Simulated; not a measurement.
Values are calculated unless marked as measured or tabulated.
Species: Hf+. Configuration: [Xe] 4f14 6s2 5f1 (not the ground configuration).

Level of theory: scalar-relativistic Kohn-Sham, PBE, spin-polarised, spherical densities, point nucleus; open shells are filled with parallel spins first (spin-orbit coupling, left out, can overturn this in heavy ions) (a radial shooting solver on a logarithmic mesh with Libxc functionals).

Energy parts (eV):
total: -410281.07
kinetic: 449609.81
electron-nucleus: -1011066.37
Hartree: 159529.95
exchange-correlation: -8354.46

Orbitals (lengths in bohr, moments of r in powers of bohr):
orbital  occ.  eigenvalue (eV)      <r^2>
1s down     1        -65305.31  0.0004949
1s up       1        -65305.31  0.0004949
2s down     1        -11182.46   0.007639
2s up       1        -11182.46   0.007639
2p down     3        -9820.120   0.006284
2p up       3        -9820.120   0.006284
3s up       1        -2560.936    0.04976
3s down     1        -2560.936    0.04976
3p up       3        -2154.013    0.05041
3p down     3        -2154.013    0.05041
3d up       5        -1672.733    0.04187
3d down     5        -1672.733    0.04187
4s up       1        -529.4132     0.2476
4s down     1        -529.4125     0.2476
4p up       3        -395.9593     0.2819
4p down     3        -395.9587     0.2819
4d up       5        -223.5796     0.3325
4d down     5        -223.5793     0.3325
5s up       1         -83.8246      1.429
5s down     1         -83.8245      1.429
5p up       3         -51.9314      1.972
5p down     3         -51.9285      1.971
4f up       7         -33.7158     0.5819
4f down     7         -33.7154     0.5817
5d up       0         -16.5381      4.617
5d down     0         -16.4932      4.575
6s up       1         -16.0609      9.430
6s down     1         -15.9126      9.354
6p up       0         -10.1604      14.90
6p down     0          -9.9484      14.71
7s up       0          -5.3306      49.95
5f up       1          -2.6355      66.63

The highest occupied level is 5f up at -2.636 eV. The configuration is held as typed, so some empty levels lie below it. Spin moment in Bohr magnetons: 1.

Time and hardware: the calculation behind this needed 0.38 s on one thread (processor not recorded).
